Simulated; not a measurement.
Reactions of CH7BO2Si (`B[SiH](O)OC`).

Calculated with an electronic-structure code (gas phase, PBE0-D4/def2-TZVP geometries, no zero-point term in ΔE). CBS: MP2 limit from def2 TZ/QZ plus the TZ coupled-cluster correction, frozen cores. This one scheme is used for every species. Double bonds are as drawn, so ΔE can hold a change between cis and trans. Functionals use def2-TZVPP. B3LYP here is the variant with VWN-RPA as its local correlation; programs differ in this. Each species was taken in one conformer, which may not be the lowest.

```tsv
reaction	PBE-D4 (kJ/mol)	PBE0-D4 (kJ/mol)	B3LYP-D4 (kJ/mol)	HF/CBS(def2) (kJ/mol)	CCSD(T)/CBS(def2) (kJ/mol)
`B[SiH](O)OC` + `FC1C=NC1` → `B[Si](O)(F)OC` + `C1=NCC1`	-231	-239	-241	-250	-250
`B[SiH](O)OC` + `FCOC(F)F` → `BCOC(F)F` + `CO[SiH](O)F`	-229	-237	-244	-252	-251
`B[SiH](O)OC` + `C/C(Cl)=C\Cl` → `B/C(C)=C/Cl` + `CO[SiH](O)Cl`	-226	-232	-235	-244	-235
`B[SiH](O)OC` + CH₄ → `CO[SiH](C)O` + BH₃	-15	-21	-23	-32	-26
`B[SiH](O)OC` + `[CH3][Al]([OH])[F]` → `B[SiH](O)F` + `C[O][Al]([CH3])[OH]`	18	17	17	14	18
```

Largest T1 diagnostic: 0.012, for `B[SiH](O)F`.

Wall times of runs on species here: PBE0-D4/def2-TZVP vibrational analysis (10 runs), 1.7 s to 2.2 min each. They ran on 2 to 4 threads of Arm Neoverse V1 or Arm Neoverse V2 (where recorded). Some shared hosts; development build.
